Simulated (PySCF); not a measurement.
Can point charges reproduce the dipole moment of Rh(SiH3)(CO)4, `[O+]#[C-]->[Rh]([SiH3])(<-[C-]#[O+])(<-[C-]#[O+])<-[C-]#[O+]`?

Coordinates (PBE0-D3(BJ)/def2-SVP, Å) and charges (e) from the PBE0/pcSseg-1 (def2-TZVP on Rh) density (PySCF):

| atom | x | y | z | Mulliken | ESP-fitted |
| --- | --- | --- | --- | --- | --- |
| Rh1 | 0.011 | -0.001 | -0.629 | -0.8657 | -1.5050 |
| Si2 | 0.010 | -0.011 | 1.816 | +0.4678 | +0.3037 |
| H3 | 0.721 | 1.186 | 2.362 | -0.0507 | -0.0652 |
| H4 | 0.691 | -1.231 | 2.349 | -0.0508 | -0.0644 |
| H5 | -1.386 | 0.003 | 2.351 | -0.0510 | -0.0655 |
| C6 | 0.009 | 0.008 | -2.583 | +0.3867 | +0.5767 |
| O7 | 0.005 | 0.014 | -3.719 | -0.1865 | -0.2241 |
| C8 | 1.935 | -0.015 | -0.405 | +0.3074 | +0.6038 |
| O9 | 3.066 | -0.022 | -0.264 | -0.1936 | -0.2558 |
| C10 | -0.957 | 1.657 | -0.386 | +0.3117 | +0.6043 |
| O11 | -1.537 | 2.625 | -0.226 | -0.1935 | -0.2560 |
| C12 | -0.975 | -1.650 | -0.398 | +0.3117 | +0.6025 |
| O13 | -1.563 | -2.614 | -0.244 | -0.1934 | -0.2551 |

Question: What dipole does each set of charges give (1 e·Å = 4.803 D), and what does the density give?

Answer: The full density gives (0.00, 0.00, -0.75) D, 0.75 D in size; dipole vectors point from the negative to the positive end.

```tsv
scheme	μx	μy	μz	size (D)	share of the full size (%)	angle to the full dipole (°)
Mulliken	-0.02	-0.01	2.42	2.42	320	180
ESP-fitted	0.00	0.00	-0.71	0.71	94	0
```

Question: Which set comes closest?

Answer: Length of the difference vector: ESP-fitted 0.05 D, Mulliken 3.17 D. Closest: ESP-fitted. 

Question: With the origin at the mean of the coordinates, (0.002, -0.004, 0.002) Å, which are the largest single terms, by size, of the Mulliken dipole along the direction of the full one?

Answer: C6 +4.80, Si2 -4.08, O7 -3.33, Rh1 -2.62, C8 +0.60 D; all 13 atoms together -2.42 D. The single terms depend on the origin, their sum doesn't.

Question: Give the size of the full dipole in other units.

Answer: 0.75 D = 0.297 au = 0.157 e·Å = 2.52 × 10⁻³⁰ C·m.

Isolated species at its PBE0-D3(BJ)/def2-SVP geometry, gas phase. Atoms past krypton carry effective core potentials; spin–orbit coupling is left out.

The PBE0/pcSseg-1 Rh:def2-TZVP NMR shielding run behind this (13 atoms in its input) took 56 s on one thread of Arm Neoverse V1, with a peak memory of 1.2 GiB. The host was shared, so the time is rough.
